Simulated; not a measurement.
Polarisabilities and homonuclear dispersion coefficients (atomic units). Method: scalar-relativistic Kohn-Sham, LB94 model potential, spin-polarised, spherical densities, finite nucleus; open shells are filled with parallel spins first (spin-orbit coupling, left out, can overturn this in heavy ions); Fermi nuclear charge, rms radius of each element as measured or else 0.836 A^(1/3) + 0.57 fm; computed with a radial shooting solver on a logarithmic mesh with Libxc functionals. Response by self-consistent Sternheimer equations with the Hartree and adiabatic LDA kernel, the relativistic mass of each level held fixed and spin-orbit coupling left out. For heavy and open-shell atoms this level of theory can miss by tens of per cent. "Uncoupled" leaves out the induced potential. Quadrupole and octupole values are given only where no p, d or f shell is open.

| species | configuration | alpha1 (bohr^3) | alpha1, uncoupled | alpha2 (bohr^5) | alpha3 (bohr^7) | C6 | C8 | recommended alpha1 |
|---|---|---|---|---|---|---|---|---|
| Ra | [Rn] 7s2 | 168.4 | 284.9 | 5078 | 108500 | 2903 | 373700 | 246 +/- 4 |
| La+ | [Xe] 5d2 | 38.00 | 47.98 | - | - | 305.9 | - | - |
| Ti3+ | [Ar] 3d1 | 2.260 | 3.263 | - | - | 5.938 | - | - |
| Lr2+ | [Rn] 5f14 7s1 | 19.83 | 32.24 | 318.7 | 1169 | 138.2 | 5011 | - |
| Br3+ | [Ar] 3d10 4s2 4p2 | 5.735 | 9.123 | - | - | 21.42 | - | - |

Recommended values: Schwerdtfeger and Nagle, table of static dipole polarisabilities (2023 update), measured or computed.

Run times: 5 timed runs behind this took 0.58 to 2.2 s of wall time each (median 1.4 s), on one thread (processor not recorded).
